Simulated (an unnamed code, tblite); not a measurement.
Cost and result up the ladder for Cu(NCMe)(N(SiH3)2) (C₂H₉CuN₂Si₂) (16 atoms). The state is a singlet with charge 0. Geometry: r2SCAN-D4/def2-SVP.

```xyz
16

Cu   -0.017    0.012    0.034
N    -0.717    0.454    1.633
C    -1.169    0.738    2.668
C    -1.731    1.090    3.953
H    -2.702    0.592    4.096
H    -1.879    2.179    4.016
H    -1.051    0.779    4.762
N     0.693   -0.438   -1.589
Si    0.339    0.601   -2.917
Si    1.661   -1.863   -1.651
H     1.560    1.224   -3.536
H    -0.539    1.734   -2.466
H    -0.387   -0.086   -4.041
H     1.134   -2.906   -2.598
H     1.722   -2.504   -0.294
H     3.083   -1.606   -2.070
```

The unnamed code on 4 threads of Arm Neoverse V2 on a shared host; xTB runs through tblite. Times are rough, summed over both states, and most runs start from the orbitals of an earlier one. B2PLYP/def2-TZVP serves as the yardstick here, not as an exact answer. The other state is a triplet at its own geometry.

The xTB rows come from tblite. Correlated methods freeze 23 core orbitals.

Second-order perturbation terms are unreliable where d shells bring near-degenerate states, and here B2PLYP/def2-TZVP, MP2/def2-TZVP lie more than 0.4 eV from the median of the functionals without such a term.

Correlated methods converge slowly with the basis.

xTB has no spin-polarisation term.

```
                            level  functions  wall time  triplet − singlet (eV)  difference from B2PLYP/def2-TZVP (eV)                                   remarks
                         GFN2-xTB         52          –                    2.74                                  -1.29                                         –
                         GFN1-xTB         61          –                    2.95                                  -1.07                                         –
                 PBE-D4/def2-TZVP        297       14 s                    2.85                                  -1.18                                         –
r2SCAN-D4/def2-TZVP (with forces)        297       35 s                    2.83                                  -1.20                                         –
                    MP2/def2-TZVP        297       40 s                    5.22                                   1.20  test for broken spin undecided (singlet)
                 B2PLYP/def2-TZVP        297       61 s                    4.03                                   0.00  test for broken spin undecided (singlet)
```
